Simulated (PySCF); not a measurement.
Compound: C₈H₉FN (charge +1).
Numbering: `[CH3:1][n+:2]1[cH:3][cH:4][c:5](/[CH:6]=[CH:7]/[F:8])[cH:9][cH:10]1` (hydrogens: H11, H12, H13 on C1; H14 on C3; H15 on C4; H16 on C6; H17 on C7; H18 on C9; H19 on C10)

A GFN2-xTB structure was refined with PySCF 2.14.0, PBE0-D3(BJ)/def2-SVP geometry optimisation, gas phase. Its GFN2-xTB values:

```tsv
coordinate	GFN2-xTB
C1–N2	1.445 Å
C1–H11	1.090 Å
N2–C3	1.340 Å
C3–C4	1.373 Å
C3–H14	1.080 Å
C4–C5	1.406 Å
C4–H15	1.077 Å
C5–C6	1.437 Å
C6=C7	1.338 Å
C6–H16	1.082 Å
C7–F8	1.313 Å
C7–H17	1.082 Å
C1–N2–C3	121.1°
C1–N2–C10	119.2°
N2–C3–C4	121.8°
C3–C4–C5	120.3°
C4–C5–C6	124.4°
C5–C6–C7	125.7°
C6–C5–C9	119.3°
C6–C7–F8	120.6°
```

Question: How do these coordinates change at the PBE0-D3(BJ)/def2-SVP level?

Answer: 
```json
{"coordinate": "C1–N2", "PBE0-D3(BJ)/def2-SVP (Å or °)": "1.465", "change": "+0.020"}
{"coordinate": "C4–H15", "PBE0-D3(BJ)/def2-SVP (Å or °)": "1.090", "change": "+0.013"}
{"coordinate": "C7–H17", "PBE0-D3(BJ)/def2-SVP (Å or °)": "1.095", "change": "+0.013"}
{"coordinate": "C7–F8", "PBE0-D3(BJ)/def2-SVP (Å or °)": "1.301", "change": "-0.012"}
{"coordinate": "C6–H16", "PBE0-D3(BJ)/def2-SVP (Å or °)": "1.093", "change": "+0.011"}
{"coordinate": "C3–H14", "PBE0-D3(BJ)/def2-SVP (Å or °)": "1.091", "change": "+0.011"}
{"coordinate": "N2–C3", "PBE0-D3(BJ)/def2-SVP (Å or °)": "1.351", "change": "+0.011"}
{"coordinate": "C1–H11", "PBE0-D3(BJ)/def2-SVP (Å or °)": "1.098", "change": "+0.008"}
{"coordinate": "C6=C7", "PBE0-D3(BJ)/def2-SVP (Å or °)": "1.345", "change": "+0.007"}
{"coordinate": "C5–C6", "PBE0-D3(BJ)/def2-SVP (Å or °)": "1.443", "change": "+0.006"}
{"coordinate": "C4–C5", "PBE0-D3(BJ)/def2-SVP (Å or °)": "1.412", "change": "+0.006"}
{"coordinate": "C3–C4", "PBE0-D3(BJ)/def2-SVP (Å or °)": "1.375", "change": "+0.002"}
{"coordinate": "C5–C6–C7", "PBE0-D3(BJ)/def2-SVP (Å or °)": "124.7", "change": "-1.0"}
{"coordinate": "C6–C7–F8", "PBE0-D3(BJ)/def2-SVP (Å or °)": "121.2", "change": "+0.6"}
{"coordinate": "C1–N2–C3", "PBE0-D3(BJ)/def2-SVP (Å or °)": "120.8", "change": "-0.3"}
{"coordinate": "C4–C5–C6", "PBE0-D3(BJ)/def2-SVP (Å or °)": "124.7", "change": "+0.3"}
{"coordinate": "C3–C4–C5", "PBE0-D3(BJ)/def2-SVP (Å or °)": "120.6", "change": "+0.3"}
{"coordinate": "C1–N2–C10", "PBE0-D3(BJ)/def2-SVP (Å or °)": "119.5", "change": "+0.3"}
{"coordinate": "N2–C3–C4", "PBE0-D3(BJ)/def2-SVP (Å or °)": "121.5", "change": "-0.3"}
{"coordinate": "C6–C5–C9", "PBE0-D3(BJ)/def2-SVP (Å or °)": "119.2", "change": "-0.1"}
```

The energy falls by 4.3 kJ/mol over 5 energy and gradient evaluations, the largest force component goes from 0.0164 to 2.8e-04 Eh/bohr, and the atoms move by 0.021 Å rms after alignment. The bond that changes most is C1–N2 (N-methyl carbon to pyridinium-type nitrogen), which lengthens by 0.020 Å. Bonds longer at the end by more than 0.005 Å: 15 of 19; shorter: 1. Rotational constants go from 5100, 597.9, 537.0 to 5020, 595.3, 534.0 MHz.

The run used 185 basis functions and 38 SCF cycles in all. The run took 82 s of wall time on one thread of an Arm Neoverse V2 (shared host), and the process peaked at 0.84 GiB of memory.

PBE0-D3(BJ)/def2-SVP frequencies: not computed here.

The values belong to the conformer `[CH3:1][n+:2]1[cH:3][cH:4][c:5](/[CH:6]=[CH:7]/[F:8])[cH:9][cH:10]1`: C4–C5–C6–C7 0°.
